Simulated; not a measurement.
The numbers below are computed, except where a source is named.
Minus the highest occupied eigenvalue as an estimate of the ionisation energy, Lr20+ to Lr39+. The LB94 potential has the -1/r tail that LDA and GGA lack but no energy functional. Code: a radial shooting solver on a logarithmic mesh with Libxc functionals. Model: Dirac Kohn-Sham, LB94 model potential, spin-unpolarised, spherical densities, finite nucleus; open shells fill j = l - 1/2 first; Fermi nuclear charge, rms radius 5.95 fm (estimated from 0.836 A^(1/3) + 0.57 fm).

| species | configuration | HOMO | -e(HOMO) (eV) | <r> (bohr) | IE, NIST (eV) | kind |
|---|---|---|---|---|---|---|
| Lr20+ | [Hg] 5f3 | 5f5/2 | 439.21 | 0.745 | 459 | theory |
| Lr21+ | [Hg] 5f2 | 5f5/2 | 469.53 | 0.735 | 487 | theory |
| Lr22+ | [Hg] 5f1 | 5f5/2 | 500.44 | 0.725 | 510 | theory |
| Lr23+ | [Xe] 4f14 5d10 5f1 6s1 | 5f5/2 | 528.04 | 0.719 | 540 | theory |
| Lr24+ | [Xe] 4f14 5d10 5f1 | 5f5/2 | 556.19 | 0.715 | 560 | theory |
| Lr25+ | [Xe] 4f14 5d10 | 5d5/2 | 746.63 | 0.651 | 745 | theory |
| Lr26+ | [Xe] 4f14 5d9 | 5d5/2 | 781.80 | 0.646 | 779 | theory |
| Lr27+ | [Xe] 4f14 5d8 | 5d5/2 | 817.40 | 0.640 | 814 | theory |
| Lr28+ | [Xe] 4f14 5d7 | 5d5/2 | 853.42 | 0.635 | 852 | theory |
| Lr29+ | [Xe] 4f14 5d6 | 5d5/2 | 889.86 | 0.630 | 888 | theory |
| Lr30+ | [Xe] 4f14 5d5 | 5d5/2 | 926.72 | 0.625 | 922 | theory |
| Lr31+ | [Xe] 4f14 5d4 | 5d3/2 | 988.14 | 0.604 | 985 | theory |
| Lr32+ | [Xe] 4f14 5d3 | 5d3/2 | 1026.7 | 0.599 | 1020 | theory |
| Lr33+ | [Xe] 4f14 5d2 | 5d3/2 | 1065.7 | 0.595 | 1061 | theory |
| Lr34+ | [Xe] 4f14 5d1 | 5d3/2 | 1105.2 | 0.590 | 1098 | theory |
| Lr35+ | [Xe] 4f14 | 5p3/2 | 1282.2 | 0.570 | 1280 | theory |
| Lr36+ | [Kr] 4d10 4f14 5s2 5p5 | 5p3/2 | 1323.5 | 0.566 | 1320 | theory |
| Lr37+ | [Kr] 4d10 4f14 5s2 5p4 | 5p3/2 | 1365.2 | 0.563 | 1360 | theory |
| Lr38+ | [Kr] 4d10 4f14 5s2 5p3 | 5p3/2 | 1407.4 | 0.559 | 1410 | theory |
| Lr39+ | [Kr] 4d10 4f14 5s2 5p2 | 5p1/2 | 1607.6 | 0.501 | 1570 | theory |

Reference values: NIST Atomic Spectra Database (exp. = measured, semi-emp. = semi-empirical, theory = theoretical value adopted there). Spin polarisation and multiplet splitting are left out.

Beside tabulated values, note that spin-unpolarised runs miss the spin-polarisation part of the exchange energy of open shells.

Cost: 20 timed runs behind this took 0.18 to 0.24 s of wall time each (median 0.2 s), on one thread (processor not recorded).
